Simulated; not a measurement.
Someone proposes this structure and relaxes it. C5H4O (intended: SMILES O=C1C=CC=C1), force-field geometry of the drawing.

```xyz
10

O     -1.6791     1.7429     0.2130
C     -0.8093     0.8400     0.1027
C     -1.0551    -0.5891     0.1249
C      0.1225    -1.1818    -0.0212
C      1.1690    -0.1588    -0.1427
C      0.6161     1.0447    -0.0692
H     -2.0086    -1.0878     0.2379
H      0.2784    -2.2521    -0.0458
H      2.2263    -0.3479    -0.2720
H      1.1396     1.9898    -0.1276
```
Charge 0, spin multiplicity 1.

Method: PBE0-D3(BJ)/def2-TZVP, restricted.

After 8 energy evaluations the energy has fallen by 4.65 kcal/mol and the intended bonds are there. The end point (C2v): minimum.

Final geometry:
Distances (Å): O1–C2 1.203, C2–C3 1.502, C2–C6 1.502, C3–C4 1.332, C3–H7 1.079, C4–C5 1.494, C4–H8 1.082, C5–C6 1.332, C5–H9 1.082, C6–H10 1.079; angles (°): O1–C2–C3 127.1, O1–C2–C6 127.1, C3–C2–C6 105.9, C2–C3–C4 107.2, C2–C3–H7 123.7, C4–C3–H7 129.1, C3–C4–C5 109.8, C3–C4–H8 126.8, C5–C4–H8 123.4, C4–C5–C6 109.8, C4–C5–H9 123.4, C6–C5–H9 126.8, C2–C6–C5 107.2, C2–C6–H10 123.7, C5–C6–H10 129.1.

Bonds are judged by distance (1.2 times the sum of covalent radii, 1.32 for bridging hydrogen, 1.5 where pieces are held stiffly; atoms across a flat four-ring of two O, N, S or halogen bridges, and doubly bridged s-block atoms, are not joined).
